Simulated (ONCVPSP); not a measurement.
**Logarithmic derivatives: Sb (Z = 51), ONCV**

ONCVPSP 4.0.1 input, shortened (lines: element, Z, core and valence counts, functional; n l f; lmax; l rc ep ncon nbas qcut; lloc lpopt rc5 dvloc0; l nproj debl; icmod fcfact rcfact), PBE, non-relativistic:

```
  Sb 51.00    9    2        4      upf
    1    0    2.00
    2    0    2.00
    2    1    6.00
    3    0    2.00
    3    1    6.00
    3    2   10.00
    4    0    2.00
    4    1    6.00
    4    2   10.00
    5    0    2.00
    5    1    2.00
    1
    0    2.05    0.00    3    8    3.50
    1    1.75    0.00    5    9    4.40
    1    5    1.75    0.00
    0    1    3.70
    1    0    2.70
    1    0.40    0.00
```

The phase is arctan(r·R′/R) of the radial function R(r), unwrapped; energies in Ha, scanned from -2 to 5 Ha. A pole is an energy at which the radial function vanishes at the test radius. The pseudo phase is shifted by a multiple of π to meet the all-electron one at the reference energy, and phase errors are pseudo minus all-electron; the curves can meet again beyond the range given. Levels narrower than the energy grid can be missing from the lists of poles.

Task: For each channel, where are the poles, and over which energies does the pseudopotential scatter like the atom?

Result:

```
channel  radius (bohr)  reference energy (Ha)  poles, all-electron  poles, pseudo  unbroken range about the reference energy with phases within 0.05 rad  phase error 1 Ha above the reference energy (rad)
      s           2.08                  -0.72                 1.12           1.27                                                            -1.3 to 2.5                                             +0.009
      p           1.78                  -0.44                 3.77           1.86                                                              below 0.1                                             -0.087
```

Note: ghosts flagged at negative energy: s at -56.1 eV; no localised positive-energy state flagged. A true bound ghost makes a file unfit for plane-wave use.

Phases in the p channel:

```
E (Ha)  all-electron  pseudo
 -1.98         1.141   1.092
 -1.80         1.100   1.055
 -1.62         1.051   1.010
 -1.44         0.991   0.955
 -1.26         0.916   0.885
 -1.08         0.821   0.797
 -0.90         0.698   0.681
 -0.72         0.536   0.528
 -0.54         0.327   0.326
 -0.36         0.073   0.071
 -0.18        -0.205  -0.218
  0.00        -0.468  -0.502
  0.18        -0.688  -0.743
  0.36        -0.860  -0.933
  0.54        -0.991  -1.077
  0.72        -1.091  -1.188
  0.90        -1.169  -1.276
  1.08        -1.231  -1.348
  1.26        -1.282  -1.409
  1.44        -1.323  -1.462
  1.62        -1.358  -1.510
  1.80        -1.388  -1.555
  1.98        -1.414  -1.600
  2.16        -1.437  -1.647
  2.34        -1.458  -1.697
  2.52        -1.476  -1.755
  2.70        -1.492  -1.826
  2.88        -1.508  -1.917
  3.06        -1.522  -2.044
  3.24        -1.535  -2.235
  3.42        -1.548  -2.537
  3.60        -1.560  -2.980
  3.78        -1.572  -3.459
  3.96        -1.583  -3.815
  4.14        -1.594  -4.040
  4.32        -1.605  -4.183
  4.50        -1.617  -4.280
  4.68        -1.628  -4.349
  4.86        -1.639  -4.402
```

Run time: the ONCVPSP run behind this took 3.2 s (wall time) on one thread (processor not recorded). The command was `oncvpspnr.x < Sb.dat > Sb.out`.
